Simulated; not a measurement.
Reactions of `C=C([SiH3])[SeH]`.

Program: an electronic-structure code. Geometries: PBE0-D4/def2-TZVP. ΔE: electronic, gas phase. CBS: MP2 limit from def2 TZ/QZ plus the TZ coupled-cluster correction, frozen cores. This one scheme is used for every species, atoms too. Functionals use def2-TZVPP. B3LYP here is the variant with VWN-RPA as its local correlation; programs differ in this. No spin–orbit coupling; open shells (•) take unrestricted orbitals. Spin–orbit coupling would lower the free atoms: a little for C, Si; clearly for Se. Bonds to Ge, Se are less sure, by a few kJ/mol each and by 10 to 20 or more in all where they break to atoms, as the def2 sets lack core-valence functions. Scalar relativity is left out up to krypton. Each species was taken in one conformer, which may not be the lowest.

```tsv
reaction	B3LYP-D4 (kcal/mol)	B2PLYP (kcal/mol)	HF/CBS(def2) (kcal/mol)	CCSD/CBS(def2) (kcal/mol)	CCSD(T)/CBS(def2) (kcal/mol)
`C=C([SiH3])[SeH]` + `[CH3][AlH][CH]=N` → `[CH3][AlH][C](=N)[SeH]` + `C=C[SiH3]`	-8.2	-7.8	-5.7	-6.4	-7.0
`C=C([SiH3])[SeH]` + H₂ → `C=C[SiH3]` + H₂Se	-12.1	-13.5	-20.6	-13.9	-12.0
`C=C([SiH3])[SeH]` + CH₃NH₂ → `C=C([SeH])CN` + SiH₄	4.6	4.7	6.1	5.0	4.7
`C=C([SiH3])[SeH]` + `OC#[C][GeH3]` → `OC#C[SeH]` + `C=[C]([SiH3])[GeH3]`	8.7	9.4	9.9	9.4	9.6
`C=C([SiH3])[SeH]` → `C[SiH]1C[Se]1`	-30.4	-32.3	-28.1	-33.3	-33.4
`C=C([SiH3])[SeH]` + `CC1=NCO1` → `[SeH]C1=NCO1` + `C=C(C)[SiH3]`	6.8	6.8	8.1	7.7	7.5
`C=C([SiH3])[SeH]` → 2 C• + 6 H• + Se• + Si•	816.8	806.2	598.3	805.2	817.8
```

Largest T1 diagnostic: 0.014, for `CC1=NCO1`.

Wall-clock times of runs on species here (2 to 12 atoms): PBE0-D4/def2-TZVPP single point (16 runs), 0.05 to 6 s each; CCSD(T)/def2-TZVPP single point (16 runs), 0.1 s to 7.2 min each. They ran on 2 to 4 threads of various AMD EPYC, Arm Neoverse and Intel Xeon processors (where recorded). Some hosts were shared, so the times are rough. The program was a development build.
